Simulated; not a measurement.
Values are calculated unless marked as measured or tabulated.
Q: Excited configurations of Fr IV: one electron is placed in a higher orbital outside [Hg] 6p3. The ground configuration is [Hg] 6p4. Level of theory: Dirac Kohn-Sham, PBEsol, spin-unpolarised, spherical densities, finite nucleus; open shells are shared between the two j in proportion to 2j + 1; Fermi nuclear charge, rms radius 5.6951 fm (a radial shooting solver on a logarithmic mesh with Libxc functionals). Excitation = E - E(ground); binding = E(ion) - E, where the ion is the core of charge +4; n* = 4/sqrt(2 binding) in atomic units, and the quantum defect is n - n*. Eigenvalue and <r> are those of j = l + 1/2.

| outer orbital | excitation (eV) | binding (eV) | n* | quantum defect | eigenvalue (eV) | <r> (bohr) |
|---|---|---|---|---|---|---|
| 5f | 20.823 | 21.657 | 3.170 | 1.830 | -16.449 | 2.170 |
| 6d | 18.314 | 24.166 | 3.001 | 2.999 | -20.203 | 2.916 |
| 6f | 30.375 | 12.105 | 4.241 | 1.759 | -10.335 | 5.354 |
| 7s | 18.901 | 23.580 | 3.038 | 3.962 | -20.802 | 3.599 |
| 7d | 29.328 | 13.152 | 4.068 | 2.932 | -11.478 | 5.748 |
| 7f | 34.380 | 8.101 | 5.184 | 1.816 | -7.049 | 8.805 |

Estimate the row for 7p.

A: excitation (eV) 23.762; binding (eV) 18.718; n* 3.410; quantum defect 3.590; eigenvalue (eV) -16.065; <r> (bohr) 4.406. The Delta-SCF ionisation energy is 42.480 eV (NIST Atomic Spectra Database: 39 eV, theoretical). Self-interaction in the functional shifts the binding energies and quantum defects, so they are the method's values and not measured ones. Spin polarisation and multiplet splitting are left out, so open shells lie too high by an amount that depends on their filling. Sharing an open shell by 2j + 1 raises it above the true ground level by a part of the spin-orbit splitting, which enters the differences from NIST.

Beside tabulated values, note that spin-unpolarised runs miss the spin-polarisation part of the exchange energy of open shells.

Run times: 9 timed runs behind this took 0.15 to 0.18 s of wall time each (median 0.18 s), on one thread (processor not recorded).
